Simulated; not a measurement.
Species: BF$_{2}$, SMILES `F[B-]F` (charge -1, multiplicity 3).

Task: Give a relaxed geometry from B3LYP-D3(BJ)/def2-SVPD.

Result: This is not unique; one that fits is the end point of this relaxation (other conformers can exist; outside a Z-matrix the atoms follow the SMILES, hydrogens last).
Cartesian coordinates (Å) in one orientation:
```xyz
3

F      1.200    -0.254     0.000
B     -0.001     0.512     0.000
F     -1.199    -0.258     0.000
```
